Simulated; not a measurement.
Species: Es LXV. Configuration: [Ar] 3d10 4s2 4p5 (the NIST ground configuration). Method: Dirac Kohn-Sham, PBE, spin-unpolarised, spherical densities, point nucleus; open shells are shared between the two j in proportion to 2j + 1; computed with a radial shooting solver on a logarithmic mesh with Libxc functionals.

Spin-orbit splittings of the eigenvalues, e(l+1/2) - e(l-1/2), with zeta = 2 splitting/(2l+1) and mean radii in bohr:

shell,occ.,splitting (eV),zeta (eV),<r> j=l-1/2,<r> j=l+1/2
2p,6,5572,3714,0.04018,0.05138
3p,6,1357,904.4,0.1209,0.1398
3d,10,266.3,106.5,0.1198,0.1252
4p,5,467.6,311.7,0.2531,0.2802
4d,0,93.43,37.37,0.2660,0.2731

The calculation behind this took 0.11 s of wall time on one thread (processor not recorded).
